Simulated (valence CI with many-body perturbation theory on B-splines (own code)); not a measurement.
Results of a calculation; reference values are marked as such.
**Sg83+: input, log and results**

Level of theory: valence CI with perturbative core correlation (CI+MBPT): five valence electrons over a frozen Dirac-Fock core [Ar], radial functions for each j: 6 s, 6 p, 5 d, 5 f, 1 g, with the one-electron correlation potential Σ1 (screened to all orders), the two-electron term Σ2, the three-electron term Σ3, Breit, model QED; selected single and double excitations, second order for the rest, scaled by the run's own slope (own B-spline code, finite nucleus).

Command, and the settings that its task file holds:

```sh
python run_cv.py task.json out
```

```
atom Sg  Z=106  mass_number=269  rms_radius_fm=5.9666
core [Ar]
valence 3d5
avg = 1
basis = S
breit = 1
cap = 10000
capref = 1200
cscale = 1
de = 0.0
dress = 0
eps = 2e-08
extrap = 1
h = 0.27
hh = 1
l2 = 3
lcore = 6
maxit = 60
n2 = 5
natural = 1
nlev = 20
nno = [3, 3, 3, 3, 1]
nroot = 26
nsp = [3, 3, 2, 2, 0]
pt2 = 1
qed = 1
rpa = 1
s1 = 1
s2 = 3
s3 = 1
screen = 1
tol = 2e-05
whole = 1
```

It took 9.7 s on 1 thread of AMD EPYC 9R45 96-Core Processor (Zen 5), with other jobs on the host.

Log. The first blocks belong to the next ion, which gives the ionisation energy. Fields: 2J, parity (1 odd), roots, reference size, generating configurations, candidates as configurations/state functions, variational space P, stored matrix elements, Davidson steps; e2 is the range of second-order energies in hartree. The first line gives the box (bohr), its intervals, the orbitals and the steps of their self-consistent field. Window is the range of levels sought, series limit the energy at which the first omitted orbital would enter, core excitation an estimate of the first excitation out of the core, left out the lowest levels not solved, and shifts from estimates the range by which levels moved from their first estimate, all in cm⁻¹.

```
rmax 1.4 intervals 53 orbitals 40 references ['3d5', '3d4 4s', '3d4 4p'] scf 3 t 0.3
2J=0 par=0 roots 2 ref 17 generators 2 cand 1145/2051 P 563/998 nnz 0 it 0
2J=0 par=0 roots 2 ref 17 generators 4 cand 595/1070 P 1019/1860 nnz 0 it 4
   second order: generators 4 cand 139/208 e2 -0.00000 -0.00000
reference levels 556, estimated 10, window 3307042 1/cm; series limit 61295943, core excitation 4133802
2J=5 par=0 roots 3 ref 81 generators 3 cand 1368/16531 P 346/3608 nnz 3.6e+06 it 4
2J=5 par=0 roots 3 ref 81 generators 4 cand 1271/15504 P 861/9996 nnz 2.4e+07 it 5
   second order: generators 4 cand 756/9116 e2 -0.00028 -0.00007
2J=11 par=0 roots 1 ref 35 generators 1 cand 743/8362 P 372/3524 nnz 3.5e+06 it 4
2J=11 par=0 roots 1 ref 35 generators 3 cand 1028/9537 P 873/8865 nnz 2.1e+07 it 5
   second order: generators 3 cand 527/4196 e2 -0.00001 -0.00001
2J=7 par=0 roots 2 ref 72 generators 2 cand 1380/16822 P 269/3557 nnz 3.6e+06 it 4
2J=7 par=0 roots 2 ref 72 generators 3 cand 1301/15828 P 763/9991 nnz 2.5e+07 it 5
   second order: generators 3 cand 807/9394 e2 -0.00019 -0.00019
2J=3 par=0 roots 2 ref 67 generators 2 cand 1359/12869 P 357/3577 nnz 3.4e+06 it 4
2J=3 par=0 roots 2 ref 67 generators 3 cand 1264/11847 P 931/9984 nnz 2.4e+07 it 5
   second order: generators 3 cand 690/5440 e2 -0.00005 -0.00004
2J=9 par=0 roots 1 ref 56 generators 2 cand 1302/14470 P 299/3564 nnz 3.6e+06 it 4
2J=9 par=0 roots 1 ref 56 generators 2 cand 1213/13452 P 775/9995 nnz 2.6e+07 it 5
   second order: generators 3 cand 737/7021 e2 -0.00007 -0.00007
2J=1 par=0 roots 1 ref 39 generators 2 cand 1120/6101 P 601/3538 nnz 3.1e+06 it 4
2J=1 par=0 roots 1 ref 39 generators 2 cand 958/5100 P 1061/6559 nnz 1e+07 it 4
   second order: generators 2 cand 498/2079 e2 -0.00001 -0.00001
left out: unestimated 6048914, estimated none, shifts from estimates -163 to 102
operators 0.5
```

The Davidson iterations converged. The settings are bad on purpose, so the numbers may not be properties of the ion.

No measured spectrum was set against this ion. As an estimate, large intervals hold to a few tenths of a per cent, small ones and those within an open d or f shell to about a per cent. The list stops below the first excitations out of the core. Only levels of the ground parity were solved; by the run's estimate the other parity begins above the list, which can be wrong where configurations are misplaced.

```
Valence energy                            : -2293.368 hartree
Ionisation energy                         : 11732 eV (NIST: 11710 ± 190 eV (theoretical))
Reference configurations for the orbitals : 3d5, 3d4 4s, 3d4 4p
Radial orbitals                           : 40
Box radius                                : 1.364 bohr
Largest variational space                 : 9996
Lowest levels                             : (3d3/2^4 3d5/2) J=5/2 0.00, (3d3/2^3 3d5/2^2) J=5/2 [a] 368.69, (3d3/2^3 3d5/2^2) J=11/2 383.08, (3d3/2^3 3d5/2^2) J=7/2 [a] 383.68, (3d3/2^3 3d5/2^2) J=3/2 388.61, (3d3/2^3 3d5/2^2) J=9/2 394.22, (3d3/2^3 3d5/2^2) J=5/2 [b] 401.55, (3d3/2^3 3d5/2^2) J=7/2 [b] 407.64 eV
```

Levels are named by their leading jj configuration (3d3/2^4 stands for four electrons in 3d with j = 3/2), which in mixed levels can hold well under half, so a name can repeat and another be missing. Letters in brackets count levels of one name in rising energy.
